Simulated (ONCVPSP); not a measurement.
**Pr: ONCV pseudisation with BLYP, fully relativistic reference atom.**

The input file (ONCVPSP 4.0.1):

```
# ATOM AND REFERENCE CONFIGURATION
# atsym  z   nc   nv     iexc    psfile
  Pr 59.00    9    4  -106131      upf
#
#   n    l    f
    1    0    2.00
    2    0    2.00
    2    1    6.00
    3    0    2.00
    3    1    6.00
    3    2   10.00
    4    0    2.00
    4    1    6.00
    4    2   10.00
    4    3    3.00
    5    0    2.00
    5    1    6.00
    6    0    0.50
#
# PSEUDOPOTENTIAL AND OPTIMIZATION
# lmax
    3
#
#   l,   rc,      ep,       ncon, nbas, qcut
    0    2.55    0.00    4    8    4.60
    1    2.85    0.00    5    8    5.30
    2    2.40    0.02    4    9    4.00
    3    1.10    0.00    3    7   14.40
#
# LOCAL POTENTIAL
# lloc, lpopt,  rc(5),   dvloc0
    4    5    1.10    0.00
#
# VANDERBILT-KLEINMAN-BYLANDER PROJECTORs
# l, nproj, debl
    0    2    2.20
    1    2    1.50
    2    2    0.90
    3    2    3.20
#
# MODEL CORE CHARGE
# icmod, fcfact, rcfact
    0    0.00    0.00
#
# LOG DERIVATIVE ANALYSIS
# epsh1, epsh2, depsh
   -3.00    5.00    0.02
#
# OUTPUT GRID
# rlmax, drl
    6.00    0.01
#
# TEST CONFIGURATIONS
# ncnf
    4
# nvcnf
#   n    l    f
    4
    4    3    3.00
    5    0    2.00
    5    1    6.00
    6    0    2.00
#
    4
    4    3    3.00
    5    0    2.00
    5    1    6.00
    6    0    1.00
#
    4
    4    3    3.00
    5    0    2.00
    5    1    6.00
    6    0    0.00
#
    4
    4    3    2.00
    5    0    2.00
    5    1    6.00
    6    0    0.00
#
```

Command:

```bash
oncvpspr.x < Pr.dat > Pr.out
```

The program printed (shortened: citation, most of the input echo, consistency checks and plot data are left out):

```
ONCVPSP  (Optimized Norm-Conservinng Vanderbilt PSeudopotential)
relativistic version 4.0.1

#   n    l    f        energy (Ha)
    1    0    2.00    -1.5359106D+03
    2    0    2.00    -2.4725871D+02
    2    1    6.00    -2.1597929D+02    -2.3370909D+02
    3    0    2.00    -5.3590159D+01
    3    1    6.00    -4.4316617D+01    -4.7828543D+01
    3    2   10.00    -3.3505341D+01    -3.4262386D+01
    4    0    2.00    -1.0908157D+01
    4    1    6.00    -7.9962411D+00    -8.7531218D+00
    4    2   10.00    -4.3266098D+00    -4.4593046D+00
    4    3    3.00    -3.6765912D-01    -3.8032865D-01
    5    0    2.00    -1.7629130D+00
    5    1    6.00    -1.0859657D+00    -1.1893711D+00
    6    0    0.50    -3.9359970D-01

Reference configufation results
  iterations    32
  all-electron total energy (Ha)   -9.24299146D+03

Begin loop to  construct optimized pseudo wave functions
and semi-local pseudopoentials for all angular momenta

Calculating optimized projector #   1

 for l=   0

    Fraction of norm inside rc  0.965542
    Optimizing pswf for qcut=   4.59 a_B^-1,  ecut=  10.54 Ha
    Residual kinetic energy error=  5.26D-06 Ha

    Energy error per electron        Cutoff
         Ha          eV             Ha
         0.01000     0.27211        4.23
         0.00100     0.02721        7.02
         0.00010     0.00272        8.66
         0.00001     0.00027       10.06

Calculating optimized projector #   2

 for l=   0

    Fraction of norm inside rc  0.112864
    Optimizing pswf for qcut=   4.59 a_B^-1,  ecut=  10.54 Ha
    Residual kinetic energy error=  1.31D-05 Ha

    Energy error per electron        Cutoff
         Ha          eV             Ha
         0.01000     0.27211        2.55
         0.00100     0.02721        6.97
         0.00010     0.00272        8.96
         0.00001     0.00027       11.90

   Wellstate for l =  1  n =  7 kap= -2
     eigenvalue =   0.4140
     asymptotic potential =   0.9140
     half-point radius =  5.7312

Calculating optimized projector #   1

 for l=   1

    Fraction of norm inside rc  0.939368
    Optimizing pswf for qcut=   5.30 a_B^-1,  ecut=  14.04 Ha
    Residual kinetic energy error=  9.95D-07 Ha

    Energy error per electron        Cutoff
         Ha          eV             Ha
         0.01000     0.27211        3.74
         0.00100     0.02721        5.83
         0.00010     0.00272       10.34
         0.00001     0.00027       12.25

Calculating optimized projector #   2

 for l=   1

    Fraction of norm inside rc  0.162996
    Optimizing pswf for qcut=   5.30 a_B^-1,  ecut=  14.04 Ha
    Residual kinetic energy error=  3.27D-06 Ha

    Energy error per electron        Cutoff
         Ha          eV             Ha
         0.01000     0.27211        3.70
         0.00100     0.02721        6.06
         0.00010     0.00272       10.88
         0.00001     0.00027       13.26

   Wellstate for l =  1  n =  7 kap=  1
     eigenvalue =   0.3106

Calculating optimized projector #   1

 for l=   1

    Fraction of norm inside rc  0.956424
    Optimizing pswf for qcut=   5.30 a_B^-1,  ecut=  14.04 Ha
    Residual kinetic energy error=  6.81D-07 Ha

    Energy error per electron        Cutoff
         Ha          eV             Ha
         0.01000     0.27211        4.30
         0.00100     0.02721        5.56
         0.00010     0.00272        8.74
         0.00001     0.00027       11.70

Calculating optimized projector #   2

 for l=   1

    Fraction of norm inside rc  0.177738
    Optimizing pswf for qcut=   5.30 a_B^-1,  ecut=  14.04 Ha
    Residual kinetic energy error=  2.89D-06 Ha

    Energy error per electron        Cutoff
         Ha          eV             Ha
         0.01000     0.27211        4.08
         0.00100     0.02721        5.59
         0.00010     0.00272       10.46
         0.00001     0.00027       13.01

WARNING wellstate: moderately localized bound state found for n= 5 l=  2
WARNING scattering state with energy  0.05000000
WARNING will be used for the first projector

   Wellstate for l =  2  n =  6 kap= -3
     eigenvalue =   0.0500
     asymptotic potential =   0.5500
     half-point radius =  6.5951

   Wellstate for l =  2  n =  7 kap= -3
     eigenvalue =   0.9500
     asymptotic potential =   1.4500
     half-point radius =  5.2745

Calculating optimized projector #   1

 for l=   2

    Fraction of norm inside rc  0.171320
    Optimizing pswf for qcut=   4.00 a_B^-1,  ecut=   8.02 Ha
    Residual kinetic energy error=  4.64D-05 Ha

    Energy error per electron        Cutoff
         Ha          eV             Ha
         0.01000     0.27211        4.34
         0.00100     0.02721        6.14
         0.00010     0.00272        7.53
         0.00001     0.00027       11.59

Calculating optimized projector #   2

 for l=   2

    Fraction of norm inside rc  0.115777
    Optimizing pswf for qcut=   4.00 a_B^-1,  ecut=   8.02 Ha
    Residual kinetic energy error=  2.17D-04 Ha

    Energy error per electron        Cutoff
         Ha          eV             Ha
         0.01000     0.27211        5.22
         0.00100     0.02721        6.96
         0.00010     0.00272        8.83
         0.00001     0.00027       13.97

   Wellstate for l =  2  n =  5 kap=  2
     eigenvalue =   0.0200

   Wellstate for l =  2  n =  7 kap=  2
     eigenvalue =   0.5284

Calculating optimized projector #   1

 for l=   2

    Fraction of norm inside rc  0.468048
    Optimizing pswf for qcut=   4.00 a_B^-1,  ecut=   8.02 Ha
    Residual kinetic energy error=  7.38D-05 Ha

    Energy error per electron        Cutoff
         Ha          eV             Ha
         0.01000     0.27211        4.66
         0.00100     0.02721        6.38
         0.00010     0.00272        7.82
         0.00001     0.00027       14.30

Calculating optimized projector #   2

 for l=   2

    Fraction of norm inside rc  0.115318
    Optimizing pswf for qcut=   4.00 a_B^-1,  ecut=   8.02 Ha
    Residual kinetic energy error=  3.06D-04 Ha

    Energy error per electron        Cutoff
         Ha          eV             Ha
         0.01000     0.27211        5.37
         0.00100     0.02721        7.15
         0.00010     0.00272        9.08
         0.00001     0.00027       14.21

   Wellstate for l =  3  n =  6 kap= -4
     eigenvalue =   2.8323
     asymptotic potential =   3.3323
     half-point radius =  2.7492

Calculating optimized projector #   1

 for l=   3

    Fraction of norm inside rc  0.578997
    Optimizing pswf for qcut=  14.40 a_B^-1,  ecut= 103.66 Ha
    Residual kinetic energy error=  1.93D-05 Ha

    Energy error per electron        Cutoff
         Ha          eV             Ha
         0.01000     0.27211       76.14
         0.00100     0.02721       87.52
         0.00010     0.00272       96.44
         0.00001     0.00027      157.05

Calculating optimized projector #   2

 for l=   3

    Fraction of norm inside rc  0.055720
    Optimizing pswf for qcut=  14.40 a_B^-1,  ecut= 103.66 Ha
    Residual kinetic energy error=  3.16D-05 Ha

    Energy error per electron        Cutoff
         Ha          eV             Ha
         0.01000     0.27211       74.21
         0.00100     0.02721       88.04
         0.00010     0.00272       99.03
         0.00001     0.00027      134.92

   Wellstate for l =  3  n =  6 kap=  3
     eigenvalue =   2.8197

Calculating optimized projector #   1

 for l=   3

    Fraction of norm inside rc  0.588452
    Optimizing pswf for qcut=  14.40 a_B^-1,  ecut= 103.66 Ha
    Residual kinetic energy error=  1.95D-05 Ha

    Energy error per electron        Cutoff
         Ha          eV             Ha
         0.01000     0.27211       76.38
         0.00100     0.02721       87.74
         0.00010     0.00272       96.67
         0.00001     0.00027      159.67

Calculating optimized projector #   2

 for l=   3

    Fraction of norm inside rc  0.055607
    Optimizing pswf for qcut=  14.40 a_B^-1,  ecut= 103.66 Ha
    Residual kinetic energy error=  3.27D-05 Ha

    Energy error per electron        Cutoff
         Ha          eV             Ha
         0.01000     0.27211       74.38
         0.00100     0.02721       88.18
         0.00010     0.00272       99.17
         0.00001     0.00027      138.57

Construct Vanderbilt / Kleinmman-Bylander projectors

B matrix Hermiticity error, ll=  0  kap= -1
   1   2    1.0862D-04

  Orthonormal projector coefficients  1.1844E+01  9.2122E-01

B matrix Hermiticity error, ll=  1  kap= -2
   1   2   -1.0316D-04

  Orthonormal projector coefficients  8.5420E+00  6.5780E-01

B matrix Hermiticity error, ll=  1  kap=  1
   1   2   -1.1479D-04

  Orthonormal projector coefficients  8.5790E+00  6.6580E-01

B matrix Hermiticity error, ll=  2  kap= -3
   1   2    3.6205D-05

  Orthonormal projector coefficients  5.6685E+00  4.6387E-01

B matrix Hermiticity error, ll=  2  kap=  2
   1   2   -7.2540D-05

  Orthonormal projector coefficients  5.6113E+00  4.3051E-01

B matrix Hermiticity error, ll=  3  kap= -4
   1   2   -4.7008D-04

  Orthonormal projector coefficients -1.8131E+01 -5.0110E+00

B matrix Hermiticity error, ll=  3  kap=  3
   1   2   -4.7658D-04

  Orthonormal projector coefficients -1.8220E+01 -5.0482E+00

 Orthonormal scalar projector coefficients, l =  1
  8.5492E+00  6.6265E-01  2.9538E-03  2.0367E-05

 Orthonormal spin-orbit projector coefficients, l =  1
 -3.1873E-01  2.6276E-01  2.6640E-02 -6.1104E-04

 Orthonormal scalar projector coefficients, l =  2
  5.6451E+00  4.4991E-01  1.0805E-03  1.7041E-05

 Orthonormal spin-orbit projector coefficients, l =  2
  5.3816E-02 -3.7215E-02  2.0124E-02 -5.1571E-04

 Orthonormal scalar projector coefficients, l =  3
 -1.8169E+01 -5.0269E+00 -1.8599E-07 -1.1502E-07

 Orthonormal spin-orbit projector coefficients, l =  3
  2.6189E-02  9.9811E-03 -4.8843E-05 -1.7005E-05

Pseudoatom total energy  -47.061213

Diagnostic tests using Vanderbilt-Kleinman-Bylander pseudopotentials
  relativistic with J = L +/- 1/2 projectors

   l  kap   rcore       rmatch      e in        delta e    norm test   slope test

   0  -1   2.5542261   2.6317779  -1.7629130   0.0000007   1.0001193   1.0001126
   0  -1   2.5542261   2.6317779  -0.3935997   0.0000011   1.0000201   1.0000166

   1  -2   2.8616793   2.9485661  -1.0859657  -0.0000003   1.0000572   1.0000585
   1   1   2.8616793   2.9485661  -1.1893711   0.0000001   1.0000675   1.0000645
   1  -2   2.8616793   2.9485661   0.4140343   0.0000066   1.0001405   1.0001405
   1   1   2.8616793   2.9485661   0.3922696   0.0000066   1.0001135   1.0001135

   2  -3   2.4059108   2.4789595   0.0500000   0.0000009   1.0000967   1.0000967
   2   2   2.4059108   2.4789595  -0.3716101   0.0000018   1.0000638   1.0000638
   2  -3   2.4059108   2.4789595   0.9500000   0.0000029   1.0001982   1.0001982
   2   2   2.4059108   2.4789595   0.9443636   0.0000036   1.0002012   1.0002012

   3  -4   1.1054574   1.1390215  -0.3676591  -0.0000598   1.0001391   1.0000272
   3   3   1.1054574   1.1390215  -0.3803286   0.0000472   1.0001839   0.9998053
   3  -4   1.1054574   1.1390215   2.8323409   0.0000008   1.0005715   1.0005715
   3   3   1.1054574   1.1390215   2.8295745   0.0000117   1.0005657   1.0005657

Diagnostic tests using Vanderbilt-Kleinman-Bylander pseudopotentials
  relativistic with scalar and spin-orbit non-local projectors

   l  kap   rcore       rmatch      e in        delta e    norm test   slope test

   0  -1   2.5542261   2.6317779  -1.7629130   0.0000007   1.0001193   1.0001126
   0  -1   2.5542261   2.6317779  -0.3935997   0.0000011   1.0000201   1.0000166

   1  -2   2.8616793   2.9485661  -1.0859657  -0.0001636   1.0001450   0.9999968
   1   1   2.8616793   2.9485661  -1.1893711  -0.0001477   1.0001257   1.0000078
   1  -2   2.8616793   2.9485661   0.4140343   0.0000061   1.0001428   1.0001428
   1   1   2.8616793   2.9485661   0.3922696  -0.0000020   1.0001339   1.0001339

   2  -3   2.4059108   2.4789595   0.0500000  -0.0000225   1.0000985   1.0000985
   2   2   2.4059108   2.4789595  -0.3716101  -0.0000190   1.0000674   1.0000674
   2  -3   2.4059108   2.4789595   0.9500000  -0.0000146   1.0001899   1.0001899
   2   2   2.4059108   2.4789595   0.9443636  -0.0000126   1.0001925   1.0001925

   3  -4   1.1054574   1.1390215  -0.3676591  -0.0000597   1.0001391   1.0000275
   3   3   1.1054574   1.1390215  -0.3803286   0.0000472   1.0001839   0.9998052
   3  -4   1.1054574   1.1390215   2.8323409   0.0000008   1.0005716   1.0005716
   3   3   1.1054574   1.1390215   2.8295745   0.0000117   1.0005657   1.0005657

Ghost test for J = L + 1/2

 Testing for bound ghosts
   n   l    E NL Schr. Eq   E Basis Diag.   E Cutoff

       0                       -4.733710     40.60  WARNING - GHOST(-)
   1   0       -1.762912       -1.762908     40.60
   2   0       -0.393599       -0.386734     40.60

   2   1       -1.085966       -1.085962     37.23

   3   2       -0.374637       -0.371970     76.42

   4   3       -0.367719       -0.347025    241.91

 Testing for highly-localized positive-energy ghosts
       l    <radius>/rc     E Basis Diag.   E Cutoff

       1        0.205806        1.037187     37.23  WARNING - GHOST(+)

Ghost test for J = L - 1/2

 Testing for bound ghosts
   n   l    E NL Schr. Eq   E Basis Diag.   E Cutoff

       0                       -4.733710     40.60  WARNING - GHOST(-)
   1   0       -1.762912       -1.762908     40.60
   2   0       -0.393599       -0.386734     40.60

   2   1       -1.189371       -1.189367     37.23

   3   2       -0.382352       -0.379969     76.42

   4   3       -0.380281       -0.360807    241.91

 Testing for highly-localized positive-energy ghosts
       l    <radius>/rc     E Basis Diag.   E Cutoff

       1        0.274564        1.508651     37.23  WARNING - GHOST(+)

Test configuration 0

   n   l kap    f        eae           eps        diff
   1   0  -1  2.0000-1535.91057500
   2   0  -1  2.0000 -247.25871390
   2   1  -2  4.0000 -215.97928622
   2   1   1  2.0000 -233.70908927
   3   0  -1  2.0000  -53.59015872
   3   1  -2  4.0000  -44.31661673
   3   1   1  2.0000  -47.82854327
   3   2  -3  6.0000  -33.50534078
   3   2   2  4.0000  -34.26238592
   4   0  -1  2.0000  -10.90815741
   4   1  -2  4.0000   -7.99624105
   4   1   1  2.0000   -8.75312183
   4   2  -3  6.0000   -4.32660976
   4   2   2  4.0000   -4.45930462
   4   3  -4  1.7143   -0.36765912   -0.36771888   -5.98E-05
   4   3   3  1.2857   -0.38032865   -0.38028141    4.72E-05
   5   0  -1  2.0000   -1.76291301   -1.76291228    7.34E-07
   5   1  -2  4.0000   -1.08596569   -1.08596596   -2.69E-07
   5   1   1  2.0000   -1.18937106   -1.18937097    8.68E-08
   6   0  -1  0.5000   -0.39359970   -0.39359861    1.09E-06

    Total energies and differences
      AE_ref= -9.24299146E+03  AE_tst= -9.24299146E+03  dif=  0.00E+00
      PS_ref= -4.70612133E+01  PS_tst= -4.70612133E+01  dif= -1.21E-13
      PSP excitation error=  1.21E-13

Test configuration 1

psatom_r: WARNING lschvkbb convergence error n,l,kap,iter=   4   3  -4

1
ea(ii),et,emin,emax -5.874756E-02 -5.287280E-02 -5.287280E-02 -5.287280E-02

psatom_r: WARNING lschvkbb convergence error n,l,kap,iter=   4   3  -4

2
ea(ii),et,emin,emax -5.874756E-02 -5.287280E-02 -5.287280E-02 -5.287280E-02

psatom_r: WARNING lschvkbb convergence error n,l,kap,iter=   1   0  -1

2
ea(ii),et,emin,emax -1.445480E+00 -1.590028E+00 -1.590028E+00 -1.590028E+00

psatom_r: WARNING lschvkbb convergence error n,l,kap,iter=   2   1  -2

2
ea(ii),et,emin,emax -7.702150E-01 -6.931935E-01 -6.931935E-01 -6.931935E-01

psatom_r: WARNING lschvkbb convergence error n,l,kap,iter=   2   0  -1

2
ea(ii),et,emin,emax -1.406553E-01 -1.265898E-01 -1.265898E-01 -1.265898E-01
run_config_r: WARNING for fully non-local PS atom,
 WARNING no output for configuration 2

Test configuration 2

   n   l kap    f        eae           eps        diff
   1   0  -1  2.0000-1535.78728992
   2   0  -1  2.0000 -247.13625153
   2   1  -2  4.0000 -215.85675164
   2   1   1  2.0000 -233.58650079
   3   0  -1  2.0000  -53.46862374
   3   1  -2  4.0000  -44.19507482
   3   1   1  2.0000  -47.70696419
   3   2  -3  6.0000  -33.38370881
   3   2   2  4.0000  -34.14073910
   4   0  -1  2.0000  -10.78642714
   4   1  -2  4.0000   -7.87438260
   4   1   1  2.0000   -8.63133655
   4   2  -3  6.0000   -4.20459331
   4   2   2  4.0000   -4.33731233
   4   3  -4  1.7143   -0.24605701   -0.24575398    3.03E-04
   4   3   3  1.2857   -0.25865332   -0.25823220    4.21E-04
   5   0  -1  2.0000   -1.64000539   -1.64014630   -1.41E-04
   5   1  -2  4.0000   -0.96409808   -0.96419602   -9.79E-05
   5   1   1  2.0000   -1.06711427   -1.06721445   -1.00E-04
   6   0  -1  1.0000   -0.29756767   -0.29759113   -2.35E-05

    Total energies and differences
      AE_ref= -9.24299146E+03  AE_tst= -9.24316409E+03  dif= -1.73E-01
      PS_ref= -4.70612133E+01  PS_tst= -4.72338244E+01  dif= -1.73E-01
      PSP excitation error= -1.75E-05

Test configuration 3

relatom: WARNING failed to converge
run_config_r: WARNING  for AE atom,
 WARNING no output for configuration 4
run_config_r: WARNING self-consistency failed to converge

Test configuration 4

   n   l kap    f        eae           eps        diff
   1   0  -1  2.0000-1536.66800806
   2   0  -1  2.0000 -248.03946241
   2   1  -2  4.0000 -216.75705650
   2   1   1  2.0000 -234.48503796
   3   0  -1  2.0000  -54.40302809
   3   1  -2  4.0000  -45.12903939
   3   1   1  2.0000  -48.63992619
   3   2  -3  6.0000  -34.31483522
   3   2   2  4.0000  -35.07140450
   4   0  -1  2.0000  -11.69954788
   4   1  -2  4.0000   -8.77956457
   4   1   1  2.0000   -9.54102448
   4   2  -3  6.0000   -5.09829986
   4   2   2  4.0000   -5.23269397
   4   3  -4  1.1429   -1.08102302   -1.07330749    7.72E-03
   4   3   3  0.8571   -1.09574925   -1.08779480    7.95E-03
   5   0  -1  2.0000   -2.40036996   -2.41306355   -1.27E-02
   5   1  -2  4.0000   -1.68393723   -1.68442779   -4.91E-04
   5   1   1  2.0000   -1.79945935   -1.80119021   -1.73E-03
   6   0  -1  0.0000   -0.78356309   -0.78356309    0.00E+00

    Total energies and differences
      AE_ref= -9.24299146E+03  AE_tst= -9.24198485E+03  dif=  1.01E+00
      PS_ref= -4.70612133E+01  PS_tst= -4.60573511E+01  dif=  1.00E+00
      PSP excitation error=  2.75E-03
```

Note: ghosts flagged at negative energy: s at -128.8 eV; GHOST(+) flagged for p3/2 at 28.2 eV, p1/2 at 41.1 eV. A true bound ghost makes a file unfit for plane-wave use.

The run took about 6.7 s on one core of a shared server CPU.
